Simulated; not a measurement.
Values are calculated unless marked as measured or tabulated.
Species: Sg2+. Configuration: [Rn] 5f14 6d3 7s1 (the NIST ground configuration). Code: a radial shooting solver on a logarithmic mesh with Libxc functionals. Model: scalar-relativistic Kohn-Sham, BLYP, spin-polarised, spherical densities, point nucleus; open shells are filled with parallel spins first (spin-orbit coupling, left out, can overturn this in heavy ions).

Normalised radial functions P(r) = r R(r), r in bohr:

r	6d down
0.001408	0.0000
0.001923	0.0001
0.002627	0.0002
0.003589	0.0005
0.004865	0.0010
0.006646	0.0023
0.009079	0.0050
0.0124	0.0107
0.01695	0.0218
0.02315	0.0424
0.03163	0.0761
0.04286	0.1208
0.05856	0.1640
0.08	0.1666
0.1093	0.0803
0.1493	-0.0934
0.204	-0.2314
0.2787	-0.1487
0.3777	0.1441
0.5159	0.3551
0.7048	0.1732
0.9629	-0.2926
1.315	-0.6777
1.797	-0.7656
2.455	-0.6000
3.327	-0.3449
4.546	-0.1314
6.21	-0.0294
8.484	-0.0032

6d down (empty): eigenvalue -18.816 eV, 3 radial nodes at r = 0.128, 0.329, 0.799 bohr, <r> = 2.08 bohr, 90 % of the charge inside 3.15 bohr.

Time and hardware: the calculation behind this took 0.43 s (wall time) on one thread (processor not recorded).
